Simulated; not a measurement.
Consider the formal exchange of groups at the Si–Si bond: `C[Si](F)([SiH3])S` + `FC1N[SiH2]1` → `FC1([SiH3])N[SiH2]1` + `C[SiH](F)S`.

Isolated molecules relaxed with PBE0-D4/def2-TZVP; ΔE leaves out vibrations. CBS: MP2 limit from def2 TZ/QZ plus the TZ coupled-cluster correction, frozen cores. Functionals use def2-TZVPP. B3LYP here is the variant with VWN-RPA as its local correlation; programs differ in this. One conformer a species, not always the lowest.

`C[Si](F)([SiH3])S`:

```xyz
12

C     1.428    1.144   -0.473
Si   -0.163    0.547    0.274
F    -1.286    1.673    0.033
Si   -0.989   -1.462   -0.599
S     0.204    0.311    2.362
H     1.290    1.365   -1.534
H     1.766    2.057    0.025
H     2.209    0.387   -0.376
H     0.079   -2.495   -0.537
H    -2.145   -1.916    0.221
H    -1.430   -1.307   -2.012
H    -0.964   -0.303    2.615
```

`FC1N[SiH2]1`:

Z-matrix (Å, degrees):
```
C
N 1 1.422
Si 1 1.850 2 61.2
F 1 1.380 2 114.9 3 116.1
H 1 1.091 2 118.4 3 -114.4
H 2 1.006 1 124.7 3 143.5
H 3 1.478 1 123.7 2 97.3
H 3 1.483 1 120.1 2 -105.1
```

`FC1([SiH3])N[SiH2]1`:

Cartesian coordinates in Å:
```
F -1.908 -0.328 0.584
C -0.610 -0.012 0.173
Si 0.605 -1.307 0.792
N -0.309 1.382 0.282
Si -0.339 0.990 -1.374
H 0.776 -1.195 2.267
H 1.912 -1.038 0.134
H 0.138 -2.672 0.447
H 0.265 1.783 1.005
H -1.452 1.544 -2.171
H 0.922 0.852 -2.140
```

`C[SiH](F)S`:

Cartesian coordinates in Å:
```
C 0.936 -0.610 -0.314
Si -0.624 0.386 -0.363
F -1.831 -0.625 -0.658
S -0.965 1.461 1.438
H 1.800 0.040 -0.161
H 0.907 -1.340 0.499
H 1.069 -1.153 -1.253
H -0.638 1.416 -1.426
H -0.654 0.426 2.239
```

(1) Is it downhill or uphill in electronic energy at CCSD(T)/CBS, and by how much? (Best estimate.)

(2) What do these levels give: PBE0-D4, B3LYP-D4, B2PLYP, r2SCAN, B3LYP, MP2/def2-TZVPP, SCS-MP2/def2-TZVPP, CCSD/def2-TZVPP, HF/def2-QZVPP, MP2/def2-QZVPP, SCS-MP2/def2-QZVPP, CCSD/CBS(def2)? (Best estimate.)

Largest T1 diagnostic among the species: 0.014.

Results:

(1) The calculation gave: Uphill: ΔE = +0.04 eV.

(2) The calculation gave: PBE0-D4 0.16, B3LYP-D4 0.07, B2PLYP 0.04, r2SCAN 0.09, B3LYP 0.07, MP2/def2-TZVPP 0.00, SCS-MP2/def2-TZVPP -0.01, CCSD/def2-TZVPP 0.05, HF/def2-QZVPP 0.03, MP2/def2-QZVPP -0.01, SCS-MP2/def2-QZVPP -0.01, CCSD/CBS(def2) 0.05 eV.

Wall-clock times of runs on species here (8 to 12 atoms): PBE0-D4/def2-TZVPP single point (4 runs), 2.6 to 4.2 s each on 2 to 4 threads; B3LYP-D4/def2-TZVPP single point (4 runs), 3.7 to 6 s each on 2 to 4 threads; MP2/def2-QZVPP single point (4 runs), 16 to 29 s each on 2 to 4 threads; PBE0-D4/def2-TZVP relaxation (4 runs), 19 to 83 s each on 2 to 4 threads; PBE0-D4/def2-TZVP vibrational analysis (2 runs), 81 to 98 s each on 2 threads; CCSD(T)/def2-TZVPP single point (4 runs), 37 s to 3.6 min each on 2 to 4 threads. They ran on Arm Neoverse V1 or Arm Neoverse V2 (where recorded). Some hosts were shared, so the times are rough. The program was a development build.
